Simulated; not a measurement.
Reactions of C6H14O (`CCCOCCC`).

Gas-phase electronic energies from the program, PBE0-D4/def2-TZVP geometries. CBS: MP2 limit from def2 TZ/QZ plus the TZ coupled-cluster correction, frozen cores. This one scheme is used for every species. DFT in def2-TZVPP. Triplets are unrestricted, without spin–orbit coupling. For Se outer-core shells are correlated without core-valence functions, which leaves a few kJ/mol of doubt a bond. Scalar relativity is left out up to krypton. One conformer a species, not always the lowest.

```
                                                          reaction  CCSD(T)/CBS(def2) (kJ/mol)
                               `CCCOCCC` + `BO` → `BOCCC` + `CCCO`                           5
                          `CCCOCCC` → `CCCOCC` + `[CH2]` (triplet)                         435
`CCCOCCC` + `[OH][Al]([Cl])[Cl]` → `CC[O][Al]([Cl])[Cl]` + `CCCOC`                           ?
                 `CCCOCCC` + `C=CC(=O)O` → `C=CC(=O)OCC` + `CCCOC`                           ?
                               `CCCOCCC` + H–F → `CCCOCF` + ethane                          17
                                 `CCCOCCC` + H₂ → `CCCOC` + ethane                         -51
               `CCCOCCC` + `C[SiH](O)F` → `CCO[SiH](C)F` + `CCCOC`                           ?
               `CCCOCCC` + `FC(S)[SeH]` → `CSC(F)[SeH]` + `CCCOCC`                           2
                           `CCCOCCC` + `C#CC` → `CC#CCCC` + `CCCO`                         -50
         `CCCOCCC` + `CC(=N)[SiH3]` → `C/N=C(\C)[SiH3]` + `CCCOCC`                          28
```

(1) Fill in the missing values. (Best estimate.)

Largest T1 diagnostic: 0.015, for `C=CC(=O)O`.

Results:

(1) The program gave: `CCCOCCC` + `[OH][Al]([Cl])[Cl]` → `CC[O][Al]([Cl])[Cl]` + `CCCOC`: +53.9 kJ/mol; `CCCOCCC` + `C=CC(=O)O` → `C=CC(=O)OCC` + `CCCOC`: +36.7 kJ/mol; `CCCOCCC` + `C[SiH](O)F` → `CCO[SiH](C)F` + `CCCOC`: +51.0 kJ/mol.

Wall-clock times of runs on species here (2 to 21 atoms): PBE0-D4/def2-TZVPP single point (23 runs), 0.05 to 7 s each on 2 to 4 threads, plus one NVIDIA H100 GPU for 5 of the runs; PBE0-D4/def2-TZVP vibrational analysis (17 runs), 0.15 s to 4.3 min each on 2 to 4 threads, plus one NVIDIA H100 GPU for one of the runs. They ran on various AMD EPYC, Arm Neoverse and Intel Xeon processors (where recorded). Some hosts and some GPUs were shared with other jobs. The program was a development build.
